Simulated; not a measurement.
Reactions of `F[CH2][SnH3]`.

Calculated with an electronic-structure code (gas phase, PBE0-D4/def2-TZVP geometries, no zero-point term in ΔE). CBS: MP2 limit from def2 TZ/QZ plus the TZ coupled-cluster correction, frozen cores. This one scheme is used for every species, atoms too. Functionals use def2-TZVPP. B3LYP here is the variant with VWN-RPA as its local correlation; programs differ in this. Open shells (•) are unrestricted, without spin–orbit coupling. Spin–orbit coupling would lower the free atoms: a little for C, F; strongly for Sn. Elements past krypton have def2 core potentials. Bonds to Sn are less sure, by a few kJ/mol each and by 10 to 20 or more in all where they break to atoms, as the def2 sets lack core-valence functions. One conformer a species, not always the lowest. Close contacts that the SMILES don't draw, and that count in the energies: Al···F 1.96 Å in `FC[S][AlH][F]`.

```tsv
reaction	CCSD(T)/CBS(def2) (kcal/mol)
`F[CH2][SnH3]` + `[F][AlH][SH]` → `FC[S][AlH][F]` + `[SnH4]`	-1.0
`F[CH2][SnH3]` + `CCCCS` → `SC[CH2][SnH3]` + `CCCF`	?
`F[CH2][SnH3]` + CH₃OH → `C[O][SnH3]` + fluoromethane	-12.6
`F[CH2][SnH3]` → `[CH2]` (triplet) + `[F][SnH3]`	69.2
`F[CH2][SnH3]` → C• + F• + 5 H• + Sn•	564.0
```

Problem. Fill in the missing values. (Best estimate.)

Solution. Computed: `F[CH2][SnH3]` + `CCCCS` → `SC[CH2][SnH3]` + `CCCF`: -7.0 kcal/mol.

Largest T1 diagnostic: 0.014, for `[F][SnH3]`.

Wall times of runs on species here (3 to 15 atoms): PBE0-D4/def2-TZVPP single point (12 runs), 0.5 to 4.7 s each; PBE0-D4/def2-TZVP vibrational analysis (11 runs), 1.9 s to 4.7 min each. They ran on 2 to 4 threads of various AMD EPYC, Arm Neoverse and Intel Xeon processors (where recorded). Some hosts were shared with other jobs. The program was a development build.
